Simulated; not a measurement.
Input (PBE0/6-31G*):

Input:
```yaml
crystal:
  periodic: [false, false, false]
  atoms:
    - {symbol: Sc, position_ang: [-0.00000000, -0.00000000, -0.45833916]}
    - {symbol: O, position_ang: [0.00000000, 0.00000000, 1.20314028]}
basis:
  gaussian:
    orbitals: 6-31G*
hamiltonian:
  xc: {name: PBE0}
magnetization: {spin_polarized: true, initial_magnetization: 1}
```

End of the output:

```
integrals: 0.01 GiB planned
491 factors; integrals over basis functions are off by at most 9.1e-4 eV
mean field: 0.17 GiB planned
mean field evaluation 1: about -22725.7283 eV, gradient 5.4e1 eV
mean field evaluation 2: about -22488.4822 eV, gradient 1.8e2 eV
mean field evaluation 4: about -22737.6243 eV, gradient 1.0e1 eV
mean field evaluation 8: about -22738.1074 eV, gradient 4.4e-1 eV
mean field evaluation 16: about -22738.1090 eV, gradient 8.9e-4 eV
mean field -22738.10895275 eV, -835.6100915696 hartree, gradient 6.2e-5 eV, S^2 0.751958; 1 other end points of the search recorded, 0 dependent functions left out
reference -22738.10898415 eV, -835.6100927237 hartree; 15, 14 occupied and 36, 37 virtual orbitals, 491 factors
Total energy: -22738.10898415 eV, -835.6100927237 hartree
```

The spin state was set by rule; other spins were not relaxed.
